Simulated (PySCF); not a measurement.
# Correlation energy of Po (polonium, neutral)

[Xe] 4f14 5d10 6s2 6p4, high-spin 3P determinant. All numbers are calculated (PySCF 2.14, the spin-free X2C one-electron Hamiltonian (Gaussian nucleus), in aug-cc-pVTZ-DK3 (9s8p6d3f, 84 functions)). Frozen: [Xe] 4f14 5d10; 6 electrons correlated.

| level | correlation energy (mhartree) |
| --- | --- |
| CCSD | -89.17 |
| (T) | -2.66 |
| CCSD(T) | -91.83 |

Diagnostics: T1 = 0.0073, D1 = 0.0189, largest double amplitude 0.033.

Spin-orbit coupling is strong in this species (close to jj coupling), so the high-spin LS determinant is a model state, not a physical level.

Cost of the coupled-cluster step: about 2.1 core-seconds, for 6 correlated electrons.

Iterations:

```
CC2 = 0
CCSD nocc = (np.int64(4), np.int64(2)), nmo = (45, 45)
frozen orbitals [[0, 1, 2, 3, 4, 5, 6, 7, 8, 9, 10, 11, 12, 13, 14, 15, 16, 17, 18, 19, 20, 21, 22, 23, 24, 25, 26, 27, 28, 29, 30, 31, 32, 33, 34, 35, 36, 37, 38], [0, 1, 2, 3, 4, 5, 6, 7, 8, 9, 10, 11, 12, 13, 14, 15, 16, 17, 18, 19, 20, 21, 22, 23, 24, 25, 26, 27, 28, 29, 30, 31, 32, 33, 34, 35, 36, 37, 38]]
max_cycle = 100
direct = 0
conv_tol = 1e-08
conv_tol_normt = 1e-06
diis_space = 8
diis_start_cycle = 0
Init t2, MP2 energy = -0.0748625390919462
Init E_corr(UCCSD) = -0.0748625390922975
cycle = 1  E_corr(UCCSD) = -0.0857986761849965  dE = -0.0109361371  norm(t1,t2) = 0.039866
cycle = 2  E_corr(UCCSD) = -0.0881542942447316  dE = -0.00235561806  norm(t1,t2) = 0.0130667
cycle = 3  E_corr(UCCSD) = -0.089206430837922  dE = -0.00105213659  norm(t1,t2) = 0.00538303
cycle = 4  E_corr(UCCSD) = -0.08917159157738  dE = 3.48392605e-05  norm(t1,t2) = 0.000906793
cycle = 5  E_corr(UCCSD) = -0.0891692332386939  dE = 2.35833869e-06  norm(t1,t2) = 0.000260289
cycle = 6  E_corr(UCCSD) = -0.0891716980860017  dE = -2.46484731e-06  norm(t1,t2) = 0.000105223
cycle = 7  E_corr(UCCSD) = -0.0891714498976418  dE = 2.4818836e-07  norm(t1,t2) = 3.22805e-05
cycle = 8  E_corr(UCCSD) = -0.089171446356403  dE = 3.54123877e-09  norm(t1,t2) = 8.02391e-06
cycle = 9  E_corr(UCCSD) = -0.0891714234099421  dE = 2.29464608e-08  norm(t1,t2) = 2.00254e-06
cycle = 10  E_corr(UCCSD) = -0.0891714219945083  dE = 1.41543388e-09  norm(t1,t2) = 4.98949e-07
UCCSD converged
E(UCCSD) = -22189.33541202242  E_corr = -0.08917142199450827
UCCSD(T) correction = -0.00266485889779346
```

Spin-orbit coupling is strong in this species, so the high-spin LS determinant is a model state.
